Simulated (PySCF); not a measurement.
C6H4Cl, charge +1, singlet, geometry from GFN2-xTB (a state made from the parent by changing its charge). Base run: CCSD/STO-3G (PySCF).

The PySCF input:
```python
from pyscf import gto, scf, cc

mol = gto.M(
    atom='''
Cl    1.93825069    1.04882747    0.02645322
C     0.45458217    0.24089651    0.00614659
C     0.46445102   -1.19249117   -0.00999275
C    -0.76461497   -1.66688391   -0.02461017
C    -2.01873151   -1.25018804   -0.02933668
C    -1.96135740    0.16892572   -0.01285265
C    -0.78457867    0.88006295    0.00404910
H     1.38960991   -1.74343539   -0.00926089
H    -2.94210276   -1.79994508   -0.04250556
H    -2.92020087    0.67064053   -0.01439491
H    -0.81607190    1.96074060    0.01603603
''',
    basis='sto-3g',
    charge=1,
    verbose=3,
)

mf = scf.RHF(mol)
mf.kernel()

mycc = cc.CCSD(mf)
mycc.kernel()
print('E(CCSD) = %.10f' % mycc.e_tot)
mf.analyze()
```

Variants of this job, named by their change:

| change | ΔE vs base (mEh) | MP2 correlation (Eh) | CC correlation without the perturbative part (Eh) | basis functions |
|---|---|---|---|---|
| base | 0.000 | -0.36361 | -0.42604 | 43 |
| cc.diis_space = 3 | 0.000 | -0.36361 | -0.42604 | 43 |
| cc.conv_tol = 1e-5 | 0.001 | -0.36361 | -0.42604 | 43 |
| cc.iterative_damping = 0.8 | 0.000 | -0.36361 | -0.42604 | 43 |
| cc.level_shift = 0.2 | 0.000 | -0.36361 | -0.42604 | 43 |
| frozen = 10 | 2.558 | -0.36066 | -0.42348 | 43 |
| frozen = 11 | 2.560 | -0.36065 | -0.42348 | 43 |
| frozen = 12 | 30.726 | -0.33871 | -0.39531 | 43 |
| cc.conv_tol = 1e-9 | 0.000 | -0.36361 | -0.42604 | 43 |
| method = mp2 | 62.427 | -0.36361 | - | 43 |
